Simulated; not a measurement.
A set of 12 reactions (group exchange), with CCSD(T)/CBS values in kJ/mol:

```json
{"reaction": "`[AlH2][SiH3]` + `O/C=C(/O)CF` → `O/C=C(/O)[CH2][AlH2]` + `F[SiH3]`", "ΔE": "-225.7"}
{"reaction": "`BN[SiH2]C=C` + `CC(F)(F)Cl` → `BN[SiH2]F` + `C=CC(C)(F)Cl`", "ΔE": "-171.3"}
{"reaction": "`CNBOCF` + `CC(C)F` → `FBOCF` + `CNC(C)C`", "ΔE": "-30.3"}
{"reaction": "`O[Si@H](F)N[Si@H](O)Cl` + `C[SiH3]` → `C[SiH2][SiH](O)F` + `N[SiH](O)Cl`", "ΔE": "101.9"}
{"reaction": "`C=C(C)I` + CH₃OH → `C=C(C)CO` + HI", "ΔE": "-17.2"}
{"reaction": "`CNBOCF` + `CCB(O)S` → `CNBB(O)S` + `CCOCF`", "ΔE": "190.4"}
{"reaction": "`CC(Cl)BN` + GeH₄ → `C[CH](Cl)[GeH3]` + `BN`", "ΔE": "19.9"}
{"reaction": "`O=C(O)C[SiH2]F` + `C[O][AlH][GeH3]` → `F[SiH2][AlH][GeH3]` + `COCC(=O)O`", "ΔE": "236.8"}
{"reaction": "`[SiH3][S][AlH][SH]` + SiH₄ → `[SiH3][AlH][SH]` + `[SiH3]S`", "ΔE": "117.3"}
{"reaction": "`BOC(=C)N` + `CBF` → `BB(C)F` + `C=C(N)O`", "ΔE": "153.1"}
{"reaction": "`CC[CH](O)[AlH2]` + `[CH3][SnH3]` → `[CH3][SnH2][AlH2]` + `CCCO`", "ΔE": "-73.3"}
{"reaction": "`CC[CH](O)[AlH2]` + `[CH3][SnH]([CH3])[OH]` → `[CH3][SnH]([CH3])[AlH2]` + `CCC(O)O`", "ΔE": "-4.5"}
```

Computed with an electronic-structure code on PBE0-D4/def2-TZVP structures; ΔE is electronic, products minus reactants. CCSD(T)/CBS is the MP2 limit (def2-TZVPP, def2-QZVPP) plus CCSD(T) − MP2 in def2-TZVPP, frozen cores. This one scheme is used for every species. Double bonds are as drawn, so ΔE can hold a change between cis and trans. Functionals use def2-TZVPP. B3LYP here is the variant with VWN-RPA as its local correlation; programs differ in this. Elements past krypton have def2 core potentials. For Ge, I, Sn outer-core shells are correlated without core-valence functions, which leaves a few kJ/mol of doubt a bond. Scalar relativity is left out up to krypton. One conformer a species, not always the lowest.

Task: Give the mean, mean absolute and largest difference (level minus CCSD(T)/CBS, kJ/mol) for: r2SCAN-D4, PBE0-D4, B3LYP-D4, ωB97X-V, B2PLYP, PBE, PBE0, B3LYP, MP2/def2-TZVPP, SCS-MP2/def2-TZVPP, CCSD/def2-TZVPP, HF/CBS(def2), MP2/CBS(def2), CCSD/CBS(def2). (Estimate.)

Result: Computed: 
```
             level  mean  mean absolute  largest
         r2SCAN-D4   0.0            5.5     13.6
           PBE0-D4  -2.9           10.1    -19.3
          B3LYP-D4   2.2            5.3     13.4
           ωB97X-V  -0.1            7.1     12.9
            B2PLYP   1.7            2.9      5.4
               PBE  -3.6           14.5    -26.9
              PBE0  -3.5           12.0    -20.4
             B3LYP   1.0            7.9     20.8
    MP2/def2-TZVPP   1.4            7.4    -22.2
SCS-MP2/def2-TZVPP   1.8            4.2      8.7
   CCSD/def2-TZVPP  -0.1            4.0      9.9
      HF/CBS(def2)   2.2            7.4     25.1
     MP2/CBS(def2)   1.3            9.2    -27.1
    CCSD/CBS(def2)  -0.2            1.7      5.0
```

The largest T1 diagnostic in the set is 0.014, for `CNBB(O)S` (customary mark 0.02).

CCSD(T)/CBS is a level of theory with its own doubt, and the functionals carry their triple-zeta basis error, so these figures describe this set and don't rank the functionals.

Wall-clock times of runs on species here (2 to 16 atoms): PBE0-D4/def2-TZVPP single point (46 runs), 0.35 to 6.5 s each on 2 to 4 threads, plus one NVIDIA H100 GPU for one of the runs; r2SCAN-D4/def2-TZVPP single point (46 runs), 0.8 to 9.5 s each on 2 to 4 threads, plus one NVIDIA H100 GPU for one of the runs; wB97X-V/def2-TZVPP single point (46 runs), 0.9 to 15 s each on 2 to 4 threads, plus one NVIDIA H100 GPU for one of the runs; PBE0-D4/def2-TZVP relaxation (46 runs), 2 s to 2.7 min each on 2 to 4 threads, plus one NVIDIA H100 GPU for one of the runs; MP2/def2-QZVPP single point (37 runs), 4.7 to 45 s each on 2 to 4 threads, plus one NVIDIA H100 GPU for one of the runs; CCSD(T)/def2-TZVPP single point (46 runs), 0.8 s to 16 min each on 2 to 4 threads, plus one NVIDIA H100 GPU for one of the runs. They ran on various AMD EPYC, Arm Neoverse and Intel Xeon processors (where recorded). Some hosts and some GPUs were shared, so the times are rough. The program was a development build.
